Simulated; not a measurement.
The gradient vanishes at this geometry of FH5O2Si2 (drawn as O[Si](O)(F)[SiH3]) (point group Cs).

```xyz
10

O     -1.3582    -1.0704     1.1114
Si    -0.8150    -0.3019    -0.2471
O     -1.6360     1.0864    -0.6072
F     -1.2091    -1.3015    -1.4378
Si     1.5116     0.0347    -0.2009
H     -1.1151    -0.7001     1.9727
H     -1.4473     1.8773    -0.0810
H      1.9943     0.6514    -1.4746
H      2.2392    -1.2492     0.0399
H      1.8357     0.9732     0.9245
```
Charge 0, spin multiplicity 1.

Problem. Minimum or saddle, according to PBE/def2-TZVP, restricted?

Solution. First-order saddle, 175i cm⁻¹. Vibrational wavenumbers (cm⁻¹): 175i, 81, 132, 142, 193, 285, 291, 311, 462, 492, 497, 742, 762, 782, 859, 898, 899, 921, 935, 2140, 2167, 2177, 3780, 3782. The lowest imaginary mode moves mainly H7, H6. Stepping along it and relaxing lowers the energy by 2.90 kcal/mol: the bonds are kept (that point against this one: another conformation, F–Si–O–H torsions 37/79° against 172°), and the point group is then C1 (minimum).
